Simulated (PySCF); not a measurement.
Someone meant to run LC-WPBE/6-31G*, TDA run with PySCF on H₅BN₂ (SMILES NBN), singlet, at a GFN2-xTB geometry.

Input for PySCF:
```python
from pyscf import gto, scf, dft, tdscf

mol = gto.Mole()
mol.atom = '''
    B    -0.264798   -0.272505   -0.357407
    H    -0.859807   -0.884831   -1.160511
    N    -0.105214    1.111429   -0.510598
    H    -0.476954    1.629438   -1.284495
    H     0.394322    1.685971    0.145369
    N     0.285273   -0.926129    0.753630
    H     0.804167   -0.452602    1.472273
    H     0.201848   -1.912551    0.913175
'''
mol.basis = '6-31g*'
mol.charge = 0
mol.spin = 0
mol.verbose = 3
mol.build()

mf = dft.RKS(mol)
mf.xc = 'lc_wpbe'
mf.kernel()
td = mf.TDA()
td.nstates = 5
td.analyze()
td.kernel()
```

What the program printed (banner, timings and long lists left out):

```
converged SCF energy = -137.342122323763
Traceback (most recent call last):
  File "input.py", line 25, in <module>
  File "site-packages/pyscf/tdscf/rhf.py", line 416, in analyze
TypeError: unsupported operand type(s) for *: 'NoneType' and 'float'
```

Problem. What went wrong, and how is it mended?

Solution. td.analyze() was called ahead of td.kernel(). The run stops with an error: `TypeError: unsupported operand type(s) for *: 'NoneType' and 'float'`. Mend: kernel first.
```diff
 td.nstates = 5
+td.kernel()
 td.analyze()
-td.kernel()
```
The mended run converges to -137.34212 Eh.
